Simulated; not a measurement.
A geometry optimisation was started from the structure below. SiFCl3, start shape: square planar, trans Cl/Cl, Cl/F.

```xyz
5

Si     0.0000    -0.0867     0.0000
Cl     2.0509    -0.0867     0.0000
Cl     0.0000     1.9642     0.0000
Cl    -2.0509    -0.0867     0.0000
F      0.0000    -1.7043     0.0000
```
Charge 0, spin multiplicity 1.

Level of theory: B3LYP (VWN5)/def2-TZVP, restricted.

After 6 energy evaluations the energy has fallen by 1.60 kcal/mol and the intended bonds are there, in a shape that is square planar, trans Cl/Cl, Cl/F. The end point (C2v): first-order saddle, 151i cm⁻¹. The lowest imaginary mode moves mainly F5, Cl2, Cl4. The symmetry of the start probably held the run here.
Followed downhill from there, the structure relaxes by a further 60.1 kcal/mol and now the bonds are those of the previous point, in a shape that is tetrahedral (now against before: Cl–Si 2.03 against 2.09 Å; sorted bond angles differing by up to 72°). The end point (C3v): minimum.

Final geometry:
Bond lengths (Å): Si1–Cl2 2.028, Si1–Cl3 2.028, Si1–Cl4 2.028, Si1–F5 1.581; angles (°): Cl2–Si1–Cl3 110.7, Cl2–Si1–Cl4 110.7, Cl2–Si1–F5 108.2, Cl3–Si1–Cl4 110.7, Cl3–Si1–F5 108.2, Cl4–Si1–F5 108.2.

Bonds are judged by distance (1.2 times the sum of covalent radii, 1.32 for bridging hydrogen, 1.5 where pieces are held stiffly; atoms across a flat four-ring of two O, N, S or halogen bridges, and doubly bridged s-block atoms, are not joined).
